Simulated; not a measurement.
Calculated with an electronic-structure code (gas phase, PBE0-D4/def2-TZVP geometries, no zero-point term in ΔE). CCSD(T)/CBS adds triple-zeta CCSD(T) − MP2 to the extrapolated MP2 energy (def2 sets, frozen cores). This one scheme is used for every species. DFT in def2-TZVPP. B3LYP here is the variant with VWN-RPA as its local correlation; programs differ in this. HSE06 is defined as in plane-wave codes. Each species was taken in one conformer, which may not be the lowest.

Consider the substitution at a C–Si bond: `C[SiH2][Al]([CH3])[OH]` + `C#CN` → `C#CNC` + `[CH3][Al]([OH])[SiH3]`.

(1) Is it downhill or uphill in electronic energy at CCSD(T)/CBS, and by how much? (Best estimate.)

(2) What do these levels give: r2SCANh-D4, r2SCAN0-D4, BHLYP-D4, CAM-B3LYP-D4, PBE, B3LYP, HSE06, BHLYP, CAM-B3LYP, MP2/def2-SVP, MP2/def2-TZVPP, SCS-MP2/def2-QZVPP? (Estimate.)

Largest T1 diagnostic among the species: 0.013.

## Answers

(1) Computed: Uphill: ΔE = +62.4 kJ/mol.

(2) The calculation gave: r2SCANh-D4 62.9, r2SCAN0-D4 63.1, BHLYP-D4 58.4, CAM-B3LYP-D4 57.2, PBE 59.2, B3LYP 56.4, HSE06 60.3, BHLYP 56.3, CAM-B3LYP 56.0, MP2/def2-SVP 49.3, MP2/def2-TZVPP 63.3, SCS-MP2/def2-QZVPP 60.3 kJ/mol.

Leaving LDA and LC-ωPBE aside and taking each functional with its dispersion term where it has one, the values, not all of them listed here, spread over 6.7 kJ/mol, from BLYP-D4 to r2SCAN0-D4. In def2-TZVPP, CCSD(T) changes the Hartree–Fock value by +7.7 kJ/mol (the triples alone add +0.5 kJ/mol) and MP2 changes it by +11.1 kJ/mol.

Wall-clock times of runs on species here (6 to 14 atoms): BLYP-D4/def2-TZVPP single point (4 runs), 0.5 to 3 s each on 2 to 4 threads; LC-wPBE/def2-TZVPP single point (2 runs), 3.3 to 3.7 s each on 2 to 4 threads; MP2/def2-QZVPP single point (3 runs), 17 to 43 s each on 2 to 4 threads; CCSD(T)/def2-QZVPP single point, 2.9 min on 2 threads. They ran on Intel Xeon Platinum 8259CL or Intel Xeon Platinum 8488C (where recorded). Some hosts were shared, and the program was a development build.
